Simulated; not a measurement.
Results of a calculation; reference values are marked as such.
Species: the radium ion Ra21+. Configuration: [Kr] 4d10 4f14 5s2 5p5. Level of theory: scalar-relativistic Kohn-Sham, LDA (Slater exchange, VWN5 correlation), spin-polarised, spherical densities, finite nucleus; open shells are filled with parallel spins first (spin-orbit coupling, left out, can overturn this in heavy ions); Fermi nuclear charge, rms radius 5.7211 fm (a radial shooting solver on a logarithmic mesh with Libxc functionals).

Unscreened Slater integrals over Kohn-Sham orbitals (hartree). They are taken over the spin-up orbitals. Empty in this configuration: 5d.

integral     value
F0(5p,5p)   1.1891
F2(5p,5p)  0.64436
F0(5p,5s)   1.2380
G1(5p,5s)  0.83196
F0(5p,4f)   1.4501
F2(5p,4f)  0.47633
G2(5p,4f)  0.15328
G4(5p,4f)  0.14094
F0(5p,5d)   1.1293
F2(5p,5d)  0.59998
G1(5p,5d)  0.75284
G3(5p,5d)  0.48048
F0(5s,5s)   1.2969
F0(5s,4f)   1.5544
G3(5s,4f)  0.18812
F0(5s,5d)   1.1685
G2(5s,5d)  0.54871
F0(4f,4f)   2.3972
F2(4f,4f)   1.2336
F4(4f,4f)  0.79575
F6(4f,4f)  0.57917
F0(4f,5d)   1.3447
F2(4f,5d)  0.40427
F4(4f,5d)  0.20541
G1(4f,5d)  0.12133
G3(4f,5d)  0.12846
G5(4f,5d)  0.10782
F0(5d,5d)   1.0802
F2(5d,5d)  0.57713
F4(5d,5d)  0.39939

Derived for the open shells (J is the average intra-shell exchange parameter used in DFT+U). 5p: J = F2/5 = 0.1289 hartree.

Cost: the run behind this needed 0.28 s of wall time on one thread (processor not recorded).
